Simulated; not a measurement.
A made-up structure of CHFLiSi, doublet:

Li1  (-1.109, -1.686, -0.098)
C2  (0.389, -0.345, 0.421)
F3  (1.155, -0.114, 1.464)
Si4  (-0.320, 0.334, -1.040)
H5  (-1.914, -2.985, 0.340)
(Å)

It is relaxed with PBE-D4/def2-SVP and then PBE0-D4/def2-TZVP. Atoms count as bonded within 1.22 times the sum of their covalent radii (H–H: 0.88 Å). The end point is not checked to be a true minimum.

(1) Does its bonding change? (Judge from chemistry; the calculation decides.)

Answers

(1) By the calculation: Yes. Formed: Si4–H5; broken: none.

Where it ends: The first stage lowers the energy by 2.26 eV in 22 steps. It ends as CHFLiSi ([F][C]1[Li]2[H][Si]21):
Li1  (-1.479, -1.587, 0.998)
C2  (0.157, -0.580, 0.643)
F3  (1.107, 0.098, 1.257)
Si4  (-0.138, -0.961, -1.051)
H5  (-1.447, -1.765, -0.761)
(Å)

Labels in which every atom is bracketed show which atoms are joined, not bond orders.

For scale, one of the runs: PBE0-D4/def2-TZVP relaxation, 119 basis functions, launched by `dft run in.yaml --threads 2 --pin off --events-out ev --progress --plain --max-ram 4352MiB`. The run took about 34 s on 2 CPU threads of an Arm Neoverse V1 (shared host).
